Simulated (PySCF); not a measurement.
**Fm⁷⁰⁺: ionisation energy**

Fm⁷⁰⁺ [Ar] 3d10 4s2 → Fm⁷¹⁺ [Ar] 3d10 4s1 [4s1/2^1, M_J = 1/2], as a difference of total energies. Calculation: PySCF 2.14, in an even-tempered Gaussian basis (15 s from 14 bohr⁻², ratio 2.8; 14 p from 19 bohr⁻², ratio 2.8; 8 d from 33 bohr⁻², ratio 2.8; 4 f from 73 bohr⁻², ratio 3); the two-component X2C-1e Hamiltonian. Correlated levels: [Ne] frozen; the 76 highest virtual spinors dropped. "Screened" scales the spin-orbit matrix elements by Boettger's factors to mimic the two-electron term; Breit and QED terms are absent.

```csv
method,ionisation energy (eV)
GHF (spin-free),5727.6
GMP2 (spin-free),5730.3
GHF (screened spin-orbit),5725.2
GMP2 (screened spin-orbit),5728.3
```

Task: How much does correlation contribute at GMP2 (screened spin-orbit)?

Result: 5728.3 − (5725.2) = 3.1 eV, measured against GHF (screened spin-orbit).

Breit and QED terms and the two-electron picture change are absent.

For comparison: 5760 ± 60 eV (theoretical estimate listed by NIST; NIST Atomic Spectra Database, ionization energies).
